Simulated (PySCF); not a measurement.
Spin-Hamiltonian simulation

Molecule: 2,3,3,3-tetrafluoropropene (C=C(F)C(F)(F)F, C$_{3}$H$_{2}$F$_{4}$).

Bonds (- single, = double, # triple, : aromatic): C1=C2 1.318 Å, C2-F3 1.340 Å, C2-C4 1.515 Å, C4-F5 1.338 Å, C4-F6 1.338 Å, C4-F7 1.339 Å. C1 carries H8, H9. H8 is cis to F3; H9 is trans to F3.

- GIAO PBE0/pcSseg-1 shieldings
- geometry: GFN2-xTB
- couplings computed with B3LYP/pcJ-1
- run in PySCF 2.14.0 with density-fitted response routines
- a single conformation, non-relativistic, gas phase, one averaged value for each set of equivalent atoms

Shifts are taken against calculated references (same method and geometry level): $^{1}$H (σ = 31.72 ppm) vs TMS.

Shifts (ppm): F3 -121.6, F5/F6/F7 -87.6, H8 5.51, H9 5.60.
Couplings (Hz): F3–F5, F3–F6, F3–F7: -10.7; F3–H8: 13.2; F3–H9: 38.3; F5–F6, F5–F7, F6–F7: 81.0; F5–H8, F6–H8, F7–H8: 1.9; H8–H9: -5.2.

The 6-spin Hamiltonian (Zeeman plus full scalar coupling among like nuclei) was diagonalised exactly; lines are Lorentzian, 0.7 Hz wide, and the maxima above 3 % are listed with the tallest set to 100.

Q: Give the $^{1}$H peak list of this spin system at 250 MHz.

A: 
δ in ppm (height): 5.688 (59), 5.667 (79), 5.557 (12), 5.550 (32), 5.542 (34), 5.536 (49), 5.529 (27), 5.521 (30), 5.516 (100), 5.502 (17), 5.495 (42), 5.488 (40), 5.481 (18), 5.474 (15), 5.467 (16), 5.460 (6)

Q: And at 400 MHz?

A: 
δ in ppm (height): 5.655 (73), 5.642 (91), 5.559 (64), 5.546 (100), 5.540 (15), 5.535 (37), 5.530 (37), 5.526 (18), 5.522 (30), 5.517 (30), 5.513 (11), 5.506 (15), 5.502 (40), 5.497 (40), 5.492 (19), 5.489 (26), 5.484 (26), 5.479 (10)

Q: Among coupled protons with different shifts, which pair is furthest from first order, and how does the field change that?

A: H8 and H9: Δν/J is about 4.3 at 250 MHz (intermediate, with clear roofing) and 6.9 at 400 MHz (intermediate, with clear roofing). J in Hz doesn't depend on the field, while Δν in Hz grows in proportion to it.

Wall-clock times with 9 atoms in the input: PBE0/pcSseg-1 NMR shielding, 9.3 s; B3LYP/pcJ-1 indirect spin-spin coupling, 43 s. They ran on one thread (processor not recorded). Each time covers all that its run computed.
